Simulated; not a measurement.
`[BH2][Ga]([BH2])[F]` + `[SiH3]C[AsH2]` → `B[AsH]C[SiH3]` + `[BH2][GaH][F]`  (cleavage of the B–Ga bond)

Program: an electronic-structure code. Geometries: PBE0-D4/def2-TZVP. ΔE: electronic, gas phase. CCSD(T)/CBS is the MP2 limit (def2-TZVPP, def2-QZVPP) plus CCSD(T) − MP2 in def2-TZVPP, frozen cores. Functionals use def2-TZVPP. B3LYP here is the variant with VWN-RPA as its local correlation; programs differ in this. For As, Ga outer-core shells are correlated without core-valence functions, which leaves a few kJ/mol of doubt a bond. Scalar relativity is left out up to krypton. One conformer a species, not always the lowest.

`[BH2][Ga]([BH2])[F]`:

```xyz
8

B    -1.814   -0.123    0.767
Ga    0.039    0.444   -0.007
B     1.762   -0.462   -0.758
F     0.195    2.219   -0.034
H    -1.974   -0.319    1.937
H    -2.768   -0.281    0.063
H     2.678   -0.760   -0.048
H     1.882   -0.719   -1.921
```

`[SiH3]C[AsH2]`:

Cartesian coordinates in Å:
```
Si 1.016 0.663 0.255
C -0.486 -0.340 0.729
As -1.546 -0.997 -0.810
H 1.770 1.126 1.455
H 0.595 1.857 -0.525
H 1.925 -0.162 -0.583
H -0.202 -1.220 1.312
H -1.168 0.246 1.352
H -0.353 -1.501 -1.615
H -1.552 0.326 -1.570
```

`B[AsH]C[SiH3]`:

Cartesian coordinates in Å:
```
B 0.712 1.881 0.854
As 0.795 0.009 1.469
C -0.694 -0.885 0.537
Si -0.498 -0.815 -1.319
H -0.352 2.407 0.720
H 1.716 2.524 0.799
H 1.978 -0.498 0.669
H -0.765 -1.909 0.908
H -1.601 -0.360 0.849
H -0.475 0.610 -1.747
H 0.789 -1.449 -1.711
H -1.605 -1.516 -2.029
```

`[BH2][GaH][F]`:

Cartesian coordinates in Å:
```
B 0.298 0.069 -1.094
Ga -0.222 0.103 0.919
F -0.665 -1.493 1.545
H -0.518 0.230 -1.953
H 1.427 -0.112 -1.444
H -0.319 1.203 2.028
```

| level | ΔE (kJ/mol) | difference from CCSD(T)/CBS |
| --- | --- | --- |
| PBE-D4 | -42.5 | -2.5 |
| r2SCAN-D4 | -44.1 | -4.1 |
| PBE0-D4 | -42.1 | -2.1 |
| B3LYP-D4 | -38.4 | 1.6 |
| ωB97X-V | -37.9 | 2.1 |
| ωB97M-V | -39.3 | 0.7 |
| B2PLYP | -39.2 | 0.8 |
| PBE | -39.9 | 0.1 |
| r2SCAN | -43.4 | -3.4 |
| PBE0 | -39.8 | 0.2 |
| B3LYP | -34.3 | 5.7 |
| HF/def2-TZVPP | -32.1 | 7.9 |
| MP2/def2-TZVPP | -47.0 | -7.0 |
| SCS-MP2/def2-TZVPP | -41.1 | -1.1 |
| CCSD/def2-TZVPP | -37.6 | 2.4 |
| CCSD(T)/def2-TZVPP | -40.5 | -0.5 |
| HF/def2-QZVPP | -32.4 | 7.6 |
| MP2/def2-QZVPP | -46.9 | -6.9 |
| SCS-MP2/def2-QZVPP | -41.2 | -1.2 |
| HF/CBS(def2) | -32.4 | 7.6 |
| MP2/CBS(def2) | -46.5 | -6.5 |
| CCSD/CBS(def2) | -37.1 | 2.9 |
| CCSD(T)/CBS | -40.0 | 0 |

Largest T1 diagnostic among the species: 0.014.

The D4 term adds −4.2 kJ/mol with B3LYP and −2.3 kJ/mol with PBE0; it sums over pairs of atoms, weighted by their polarisabilities, and B3LYP, whose exchange is more repulsive, gets the larger term. In def2-TZVPP, CCSD(T) changes the Hartree–Fock value by −8.5 kJ/mol (the triples alone add −2.9 kJ/mol) and MP2 changes it by −15.0 kJ/mol.

CCSD(T)/CBS has its own doubt, a few kJ/mol and more with outer-core shells, so smaller differences from it don't rank the levels.

Wall-clock times of runs on species here (6 to 12 atoms): PBE-D4/def2-TZVPP single point (4 runs), 1.4 to 4.3 s each on 2 to 4 threads; r2SCAN-D4/def2-TZVPP single point (4 runs), 3 to 8.5 s each on 2 to 4 threads; wB97X-V/def2-TZVPP single point (4 runs), 4.6 to 13 s each on 2 to 4 threads; wB97M-V/def2-TZVPP single point (4 runs), 6.5 to 20 s each on 2 to 4 threads; MP2/def2-QZVPP single point (4 runs), 10 to 45 s each on 2 to 4 threads; PBE0-D4/def2-TZVP vibrational analysis (3 runs), 44 s to 3.5 min each on 2 threads. They ran on various Arm Neoverse and Intel Xeon processors. The hosts were shared, so the times are rough. The program was a development build.
